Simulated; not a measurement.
CH2ClIO (`OC(Cl)I`), relaxed with RKS PBE0-D4/def2-TZVP from a PBE-D4/def2-SVP geometry. The force threshold is 0.005 eV/Å; the program also tests the step.

The species carries charge 0 and has multiplicity 1. I: def2 effective core potential.

Start:

```xyz
6

O     0.856    0.691    0.491
C     0.145   -0.229   -0.192
Cl   -0.687    0.432   -1.649
I    -1.383   -1.266    1.106
H     0.260    1.420    0.760
H     0.809   -1.048   -0.517
```

| step | energy (eV) | largest force (eV/Å) | largest move (Å) |
| --- | --- | --- | --- |
| 1 | -23734.7282 | 0.683 | 0.000 |
| 2 | -23734.7620 | 0.312 | 0.090 |
| 3 | -23734.7736 | 0.246 | 0.041 |
| 4 | -23734.7751 | 0.172 | 0.011 |
| 5 | -23734.7756 | 0.058 | 0.007 |
| 6 | -23734.7758 | 0.016 | 0.003 |
| 7 | -23734.7758 | 0.005 | 0.004 |

End:

```xyz
6

O     0.842    0.689    0.481
C     0.129   -0.240   -0.188
Cl   -0.679    0.413   -1.633
I    -1.349   -1.232    1.078
H     0.261    1.402    0.774
H     0.796   -1.031   -0.512
```

Hardware: 4 threads of a server CPU on a shared host. Wall time 18 s, peak host memory 0.38 GiB.

Hardware for the timed run behind this: 2 threads of Arm Neoverse V1. The machine was shared with other jobs. The program was a development build.
